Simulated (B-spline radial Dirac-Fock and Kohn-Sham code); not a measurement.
## Compton profile of No⁵⁺

System: nobelium as No⁵⁺ in the configuration [Rn] 5f11.

These are calculated numbers from a radial finite-basis atomic code; the model is the impulse approximation on Dirac-Fock densities. pz is in atomic units of momentum; subshell profiles are per electron, for a selection of subshells; open shells are spread over both j values by their weights.

```
 pz   J total  J 1s1/2   J 4s1/2   J 4p3/2   J 6p3/2
  0     8.819  0.00624    0.0965    0.0683     0.338
0.2     8.781  0.00624    0.0963    0.0683     0.338
0.3     8.731  0.00624    0.0961    0.0683     0.336
0.4     8.657  0.00624    0.0957    0.0683     0.333
0.5     8.557  0.00624    0.0953    0.0683     0.327
0.6     8.430  0.00624    0.0948    0.0683     0.318
0.8     8.099  0.00624    0.0934    0.0682     0.286
  1     7.690  0.00624    0.0917    0.0682     0.240
1.2     7.247  0.00624    0.0897    0.0681     0.187
1.4     6.818  0.00624    0.0873    0.0680     0.135
1.6     6.432  0.00624    0.0847    0.0678    0.0918
1.8     6.099  0.00624    0.0818    0.0675    0.0599
  2     5.813  0.00624    0.0787    0.0672    0.0391
2.5     5.210  0.00624    0.0702    0.0658    0.0203
  3     4.631  0.00623    0.0612    0.0635    0.0191
  4     3.493  0.00622    0.0435    0.0564    0.0134
  5     2.660  0.00621    0.0290    0.0463   0.00537
  7     1.861  0.00618    0.0135    0.0247   0.00203
 10     1.238  0.00612    0.0105   0.00755   0.00108
 15    0.6351  0.00597   0.00616   0.00520  0.000226
 20    0.3677  0.00577   0.00173   0.00292  0.000167
 30    0.1516  0.00524   0.00100  0.000434  2.18e-05
 40   0.07467  0.00463  0.000475  0.000362  1.58e-05
 60   0.02510  0.00337  4.67e-05  0.000157  7.20e-06
100  0.006319  0.00158  2.75e-05  1.48e-05    < 1e-6
```

J(0) = 8.819. The 6p3/2 subshell gives the largest part, 15 %.

Mean momentum ⟨p⟩ by subshell (a.u.): 1s1/2 138, 2s1/2 48.9, 2p1/2 62.8, 2p3/2 46.7, 3s1/2 23.7, 3p1/2 28.1, 3p3/2 23.3, 3d3/2 28.0, 3d5/2 26.7, 4s1/2 12.8, 4p1/2 14.4, 4p3/2 12.4, 4d3/2 14.1, 4d5/2 13.5, 4f5/2 15.0, 4f7/2 14.7, 5s1/2 6.65, 5p1/2 7.19, 5p3/2 6.25, 5d3/2 6.47, 5d5/2 6.20, 5f5/2 5.49, 5f7/2 5.35, 6s1/2 2.94, 6p1/2 3.05, 6p3/2 2.54.
